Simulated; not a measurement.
Two structures of C$_{3}$H$_{11}$Cl$_{3}$OSiSn, closed shell, reached by relaxing down either side of one saddle point (PBE0-D4/def2-TZVP). Energies are electronic, without zero-point energy. Basis: def2-TZVPP and def2-QZVPP; cores frozen in the correlated methods. Filled d shells of the heavier atoms are correlated. Core potentials replace the inner electrons of the atoms past krypton. The def2 sets are not built for correlating such inner shells, so the correlated values are less sure here. Extrapolation: Hartree–Fock as exp(−7.88 √X), correlation as X^−2.97. First:

Si1  (-1.106, 1.293, -1.788)
H2  (0.301, 0.725, -1.682)
Cl3  (-0.377, 3.232, -1.998)
Cl4  (-3.171, 1.924, -1.531)
Cl5  (-1.497, 0.176, -3.500)
Sn6  (0.425, -0.436, 0.566)
O7  (-1.280, 0.563, -0.180)
C8  (1.873, 1.101, 0.765)
C9  (-0.472, -1.023, 2.413)
C10  (0.716, -2.038, -0.794)
H11  (-2.147, 0.676, 0.234)
H12  (2.577, 1.056, -0.064)
H13  (1.356, 2.060, 0.734)
H14  (2.404, 1.004, 1.713)
H15  (-0.780, -0.145, 2.981)
H16  (-1.339, -1.659, 2.228)
H17  (0.250, -1.585, 3.008)
H18  (0.934, -2.960, -0.255)
H19  (-0.199, -2.162, -1.374)
H20  (1.531, -1.801, -1.476)
(Å)

Second:

Si1  (-2.311, 2.257, -1.022)
H2  (0.302, -0.718, -1.854)
Cl3  (-0.679, 2.720, -2.134)
Cl4  (-3.558, 3.846, -1.015)
Cl5  (-3.227, 0.650, -1.868)
Sn6  (0.814, -0.831, -0.221)
O7  (-1.907, 1.938, 0.508)
C8  (1.784, 0.978, 0.390)
C9  (-0.922, -1.158, 1.023)
C10  (2.138, -2.498, 0.014)
H11  (-1.734, 1.025, 0.759)
H12  (2.599, 1.218, -0.294)
H13  (1.076, 1.806, 0.394)
H14  (2.192, 0.855, 1.394)
H15  (-0.909, -0.504, 1.899)
H16  (-1.852, -1.024, 0.465)
H17  (-0.916, -2.186, 1.390)
H18  (2.441, -2.588, 1.058)
H19  (1.641, -3.421, -0.288)
H20  (3.029, -2.364, -0.599)
(Å)

Question: Which bonds change from the first to the second?

Answer: C₃H₁₀OSn ([CH3][Sn]([CH3])([CH3])[OH]) + SiHCl₃ ([Cl][SiH]([Cl])[Cl]) → SiHCl₃O ([OH][Si]([Cl])([Cl])[Cl]) + C₃H₁₀Sn ([CH3][SnH]([CH3])[CH3]); bonds formed: H2–Sn6; dative contacts that become bonds: Si1–O7; bonds broken: Si1–H2, Sn6–O7.

Question: Give the saddle point's structure and its height above each. (To be estimated.)

Answer: By the calculation: 11.5 kJ/mol above the first and 82.9 kJ/mol above the second (CCSD(T) at an estimated basis limit (MP2 extrapolated from triple and quadruple zeta, plus CCSD(T) − MP2 in triple zeta)).
Si1  (-1.309, 1.288, -1.627)
H2  (0.106, 0.550, -1.362)
Cl3  (-0.229, 3.025, -1.943)
Cl4  (-3.246, 2.172, -1.692)
Cl5  (-1.557, 0.016, -3.240)
Sn6  (0.445, -0.363, 0.380)
O7  (-1.567, 0.713, -0.040)
C8  (1.956, 1.090, 0.761)
C9  (-0.514, -0.969, 2.196)
C10  (0.884, -2.087, -0.800)
H11  (-2.422, 0.903, 0.365)
H12  (2.616, 1.174, -0.101)
H13  (1.476, 2.055, 0.931)
H14  (2.529, 0.813, 1.646)
H15  (-0.812, -0.098, 2.780)
H16  (-1.393, -1.576, 1.976)
H17  (0.184, -1.566, 2.787)
H18  (1.271, -2.886, -0.166)
H19  (-0.034, -2.423, -1.282)
H20  (1.613, -1.833, -1.569)
(Å)

The T1 diagnostic stays at or below 0.011.

Ligand swaps between two centres remove the fluorinated layer in thermal atomic layer etching, and scramble precursors in the gas phase.

Labels in which every atom is bracketed show which atoms are joined, not bond orders.

For scale, one of the runs: CCSD(T)/def2-TZVPP, 496 basis functions, launched by `dft run in.yaml --threads 11 --pin off --events-out ev --progress --plain --max-ram 174080MiB --backend cuda --devices 0, --max-vram 75GiB`. The run took 42 s on 11 CPU threads of an AMD EPYC 7R13 and one NVIDIA H100 (shared host), with 1.4 GiB of host memory at its peak.
